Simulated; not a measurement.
Tetracene (C18H12), relaxed as a singlet with RKS PBE-D4/def2-SVP, starting from the GFN2-xTB geometry. Force threshold 0.03 eV/Å.

Start:

```xyz
30

C     3.7853    2.6809   -1.5940
C     4.3731    2.1845   -0.4069
C     3.6752    1.3566    0.4138
C     2.3432    0.9696    0.1012
C     1.6098    0.1247    0.9191
C     0.2985   -0.2531    0.6030
C    -0.4488   -1.1090    1.4224
C    -1.7465   -1.4751    1.1025
C    -2.5136   -2.3406    1.9289
C    -3.7840   -2.6849    1.5921
C    -4.3719   -2.1859    0.4060
C    -3.6754   -1.3546   -0.4125
C    -2.3437   -0.9674   -0.1001
C    -1.6122   -0.1207   -0.9177
C    -0.3001    0.2549   -0.6023
C     0.4482    1.1095   -1.4218
C     1.7462    1.4751   -1.1024
C     2.5141    2.3390   -1.9300
H     4.3642    3.3362   -2.2280
H     5.3852    2.4738   -0.1636
H     4.1194    0.9743    1.3224
H     2.0590   -0.2555    1.8267
H     0.0019   -1.4930    2.3277
H    -2.0584   -2.7178    2.8336
H    -4.3607   -3.3429    2.2257
H    -5.3831   -2.4776    0.1613
H    -4.1206   -0.9700   -1.3195
H    -2.0624    0.2606   -1.8245
H    -0.0021    1.4922   -2.3275
H     2.0603    2.7164   -2.8356
```

```json
{"step": "1", "energy (eV)": "-18825.6426", "largest force component (eV/Å)": "0.735", "SCF passes": "25"}
{"step": "2", "energy (eV)": "-18825.8725", "largest force component (eV/Å)": "0.192", "SCF passes": "23"}
{"step": "3", "energy (eV)": "-18825.8918", "largest force component (eV/Å)": "0.044", "SCF passes": "23"}
{"step": "4", "energy (eV)": "-18825.8918", "largest force component (eV/Å)": "0.003", "SCF passes": "24"}
```

Force components are those of the run's own axes.

End:

```csv
atom,x (Å),y (Å),z (Å)
C1,3.8311,2.7167,-1.6125
C2,4.4268,2.2118,-0.4115
C3,3.7186,1.3695,0.4196
C4,2.3734,0.9788,0.1044
C5,1.6295,0.1238,0.9301
C6,0.3035,-0.2571,0.6124
C7,-0.4539,-1.1200,1.4406
C8,-1.7668,-1.4928,1.1189
C9,-2.5413,-2.3676,1.9534
C10,-3.8307,-2.7175,1.6120
C11,-4.4265,-2.2123,0.4111
C12,-3.7187,-1.3694,-0.4195
C13,-2.3736,-0.9783,-0.1041
C14,-1.6299,-0.1230,-0.9296
C15,-0.3039,0.2579,-0.6120
C16,0.4536,1.1206,-1.4402
C17,1.7667,1.4931,-1.1187
C18,2.5415,2.3672,-1.9537
H19,4.4118,3.3878,-2.2636
H20,5.4572,2.5017,-0.1555
H21,4.1744,0.9802,1.3434
H22,2.0879,-0.2645,1.8538
H23,0.0042,-1.5086,2.3642
H24,-2.0811,-2.7547,2.8760
H25,-4.4110,-3.3893,2.2626
H26,-5.4568,-2.5026,0.1550
H27,-4.1746,-0.9798,-1.3431
H28,-2.0883,0.2654,-1.8532
H29,-0.0044,1.5091,-2.3640
H30,2.0814,2.7540,-2.8765
```

By distances, no bond broke or formed. The bond that changes most is C8–C13, from 1.44 to 1.46 Å (atoms count from 1).

No frequencies were taken in this run, so the end may be a saddle point.

Run time 18 s (8 threads of Intel Xeon Platinum 8259CL on a shared host).
